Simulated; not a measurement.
`C[N](C)[Sn]([F])([F])[F]` + `CC(=O)[SiH3]` → `[F][Sn]([F])([F])[SiH3]` + dimethylacetamide at 500 K and 1 bar (formal exchange of groups at the Sn–N bond).

Program: an electronic-structure code. Geometries: PBE0-D4/def2-TZVP. ΔE: electronic, gas phase. CCSD(T)/CBS adds triple-zeta CCSD(T) − MP2 to the extrapolated MP2 energy (def2 sets, frozen cores). Elements past krypton have def2 core potentials. For Sn outer-core shells are correlated without core-valence functions, which leaves a few kJ/mol of doubt a bond. One conformer a species, not always the lowest.

```
                   species  CCSD(T)/CBS energy (Eh)  H − E (kJ/mol)  S (J/(mol·K))
`C[N](C)[Sn]([F])([F])[F]`               -647.91583           293.2          512.1
            `CC(=O)[SiH3]`               -443.93955           226.6          390.6
 `[F][Sn]([F])([F])[SiH3]`               -804.39187           131.4          449.8
             `CC(=O)N(C)C`               -287.50688           393.9          428.9
```

H − E and S are ideal-gas, rigid-rotor, harmonic terms from PBE0-D4/def2-TZVP, for one conformer and one mirror image of each species. 1 Eh = 2625.50 kJ/mol, R = 8.31446 J/(mol·K).

Problem. By hand: ΔE, ΔH, ΔS and ΔG.

Solution. ΔE = (-804.39187) + (-287.50688) − (-647.91583) − (-443.93955) = -0.04337 Eh = -113.9 kJ/mol. Δ(H − E) = 131.4 + 393.9 − 293.2 − 226.6 = 5.5, so ΔH = -108.4 kJ/mol. ΔS = 449.8 + 428.9 − 512.1 − 390.6 = -24.0 J/(mol·K). ΔG = -108.4 − 500 × (-24.0)/1000 = -96.4 kJ/mol.

Problem. By hand: the equilibrium constant, and the temperature at which ΔG would vanish if ΔH and ΔS stayed fixed.

Solution. log₁₀ K = −ΔG/(RT ln 10) = 10.1. ΔG = 0 at ΔH/ΔS = 4517 K, far beyond where these terms or the molecules hold.

ΔH outweighs TΔS. A doubt of 5 kJ/mol in ΔE shifts log₁₀ K by 0.5 here. Other conformers and mirror images would add mixing entropy, several J/(mol·K) or more a flexible species. Modes under 60 cm⁻¹, often nearly free rotors, make the harmonic entropy too high. These are equilibria of isolated gas molecules and say nothing of rates. Largest T1 diagnostic: 0.015 (customary marks: 0.02 for closed shells, 0.045 for open ones).

Wall-clock times of runs on species here (8 to 15 atoms): PBE0-D4/def2-TZVP relaxation (4 runs), 12 to 24 s each on 2 to 4 threads, plus one NVIDIA H100 GPU for 2 of the runs; PBE0-D4/def2-TZVP vibrational analysis (4 runs), 74 s to 5.4 min each on 2 to 4 threads, plus one NVIDIA H100 GPU for 2 of the runs. They ran on various AMD EPYC and Intel Xeon processors. The hosts and some GPUs were shared, and the program was a development build.
